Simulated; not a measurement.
Reactions of Cl₃FH₂Si₂ (`F[SiH2][Si](Cl)(Cl)Cl`).

Isolated molecules relaxed with PBE0-D4/def2-TZVP; ΔE leaves out vibrations. CBS: MP2 limit from def2 TZ/QZ plus the TZ coupled-cluster correction, frozen cores. This one scheme is used for every species. Functionals use def2-TZVPP. One conformer a species, not always the lowest.

```tsv
reaction	CCSD(T)/CBS(def2) (kJ/mol)
`F[SiH2][Si](Cl)(Cl)Cl` + `O[SiH2]OC(O)F` → `F[SiH](F)[Si](Cl)(Cl)Cl` + `OCO[SiH2]O`	-167
`F[SiH2][Si](Cl)(Cl)Cl` + `C=CO[SiH2][SiH3]` → `F[SiH2]O[SiH2][SiH3]` + `C=C[Si](Cl)(Cl)Cl`	-222
`F[SiH2][Si](Cl)(Cl)Cl` + `[SiH3]BO[SiH3]` → `F[SiH2]B[SiH3]` + `[SiH3]O[Si](Cl)(Cl)Cl`	?
`F[SiH2][Si](Cl)(Cl)Cl` + H₂ → `F[SiH2][SiH](Cl)Cl` + HCl	79
`F[SiH2][Si](Cl)(Cl)Cl` + `[SiH3]S` → `F[SiH2]S[SiH3]` + `Cl[SiH](Cl)Cl`	-83
`F[SiH2][Si](Cl)(Cl)Cl` + `COB(Cl)Cl` → `ClB(Cl)[Si](Cl)(Cl)Cl` + `CO[SiH2]F`	?
`F[SiH2][Si](Cl)(Cl)Cl` + BH₃ → `B[Si](Cl)(Cl)Cl` + `F[SiH3]`	2
`F[SiH2][Si](Cl)(Cl)Cl` + HCl → `Cl[Si](Cl)(Cl)Cl` + `F[SiH3]`	?
`F[SiH2][Si](Cl)(Cl)Cl` + `N[Si](O)(O)F` → `O[Si](O)(F)N[SiH2]F` + `Cl[SiH](Cl)Cl`	-89
`F[SiH2][Si](Cl)(Cl)Cl` + H–F → `F[SiH2][Si](F)(Cl)Cl` + HCl	-39
```

Fill in the missing values. (Estimate.)

Computed: `F[SiH2][Si](Cl)(Cl)Cl` + `[SiH3]BO[SiH3]` → `F[SiH2]B[SiH3]` + `[SiH3]O[Si](Cl)(Cl)Cl`: +12.4 kJ/mol; `F[SiH2][Si](Cl)(Cl)Cl` + `COB(Cl)Cl` → `ClB(Cl)[Si](Cl)(Cl)Cl` + `CO[SiH2]F`: +23.6 kJ/mol; `F[SiH2][Si](Cl)(Cl)Cl` + HCl → `Cl[Si](Cl)(Cl)Cl` + `F[SiH3]`: -98.1 kJ/mol.

Largest T1 diagnostic: 0.014, for `[SiH3]BO[SiH3]`.

Wall-clock times of runs on species here (2 to 13 atoms): PBE0-D4/def2-TZVPP single point (27 runs), 0.05 to 12 s each on 2 to 4 threads, plus one NVIDIA H100 GPU for 3 of the runs; PBE0-D4/def2-TZVP vibrational analysis (22 runs), 0.15 s to 8.5 min each on 2 to 4 threads, plus one NVIDIA H100 GPU for one of the runs. They ran on various AMD EPYC, Arm Neoverse and Intel Xeon processors (where recorded). Some hosts and some GPUs were shared, and the program was a development build.
